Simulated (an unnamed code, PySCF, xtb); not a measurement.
Gas-phase reaction R1 → P1, each structure at its B3LYP-D3(BJ)/def2-TZVP stationary point, reached from a drawn start; harmonic modes at that level show minima.
P1, C6H6 (SMILES C#CCCC#C) (charge 0, multiplicity 1):
```xyz
12

C     -2.297     1.033    -0.345
C     -1.544     0.129    -0.112
C     -0.618    -0.953     0.189
C      0.729    -0.460     0.763
C      1.509     0.317    -0.188
C      2.142     0.947    -0.989
H     -2.963     1.833    -0.558
H     -1.077    -1.629     0.916
H     -0.430    -1.537    -0.715
H      1.309    -1.331     1.079
H      0.540     0.138     1.658
H      2.700     1.511    -1.695
```
R1, C6H6 (SMILES c1ccccc1) (charge 0, multiplicity 1, Z-matrix in Å and degrees):
```
C
H 1 1.0826
C 1 1.3905 2 120.00
H 3 1.0826 1 120.00 2 0.00
C 3 1.3905 4 120.00 1 180.00
H 5 1.0826 3 120.00 4 0.00
C 1 1.3905 2 120.00 3 -180.00
H 7 1.0826 1 120.00 2 0.00
C 7 1.3905 8 120.00 1 -180.00
H 9 1.0826 7 120.00 8 0.00
C 9 1.3905 10 120.00 7 180.00
H 11 1.0826 9 120.00 10 0.00
```

```tsv
level	reaction energy (kcal/mol)	minus CCSD(T)/cc-pVTZ
GFN1-xTB	75.01	-8.63
GFN2-xTB	78.24	-5.39
HF/cc-pVDZ	85.83	2.20
HF/cc-pVQZ	81.43	-2.21
SVWN5/def2-TZVPP	99.92	16.28
PBE/def2-TZVPP	90.99	7.36
PBE-D3(BJ)/def2-TZVPP	92.10	8.46
PBE-D4/def2-TZVPP	92.29	8.66
BLYP/def2-TZVPP	83.36	-0.28
BLYP-D4/def2-TZVPP	86.64	3.00
revPBE/def2-TZVPP	87.68	4.04
revPBE-D3(BJ)/def2-TZVPP	90.85	7.21
revPBE-D4/def2-TZVPP	93.06	9.42
r2SCAN-D4/def2-TZVPP	93.25	9.62
B97M-V/def2-TZVPP	92.49	8.85
B3LYP/def2-TZVPP	86.63	2.99
B3LYP-D3(BJ)/def2-TZVPP	88.70	5.06
B3LYP-D4/def2-TZVPP	88.82	5.19
PBE0/def2-TZVPP	93.41	9.77
PBE0-D3(BJ)/def2-TZVPP	94.29	10.65
PBE0-D4/def2-TZVPP	94.41	10.78
BHLYP/def2-TZVPP	88.69	5.06
BHLYP-D3(BJ)/def2-TZVPP	90.35	6.71
BHLYP-D4/def2-TZVPP	90.18	6.54
M06-2X/def2-TZVPP	83.92	0.28
CAM-B3LYP-D3(BJ)/def2-TZVPP	87.74	4.10
CAM-B3LYP-D4/def2-TZVPP	87.99	4.36
wB97X-V/def2-TZVPP	88.22	4.58
wB97M-V/def2-TZVPP	86.22	2.58
B2PLYP/def2-TZVPP	85.39	1.76
B2PLYP-D4/def2-TZVPP	86.26	2.62
MP2/cc-pVDZ	89.63	5.99
MP2/cc-pVTZ	86.43	2.79
MP2/cc-pVQZ	86.40	2.76
SCS-MP2/cc-pVDZ	84.13	0.50
SCS-MP2/cc-pVQZ	80.82	-2.82
CCSD/cc-pVDZ	85.31	1.67
CCSD/cc-pVTZ	81.88	-1.75
CCSD(T)/cc-pVDZ	86.93	3.29
CCSD(T)/cc-pVTZ	83.64	0.00
```

 The comparison column counts from a level with limits of its own.

P less R. No zero-point or thermal terms. One arrangement of each flexible species, with no search for the lowest.

Cores are frozen in the correlated methods.

Programs: unnamed code (Gaussian basis) for Hartree–Fock, density functionals and correlated methods; PySCF for M06-2X and the D3/D4 terms; xtb for the GFN methods. Each number belongs to the level named beside it.

The unnamed code is a program for electronic structure.
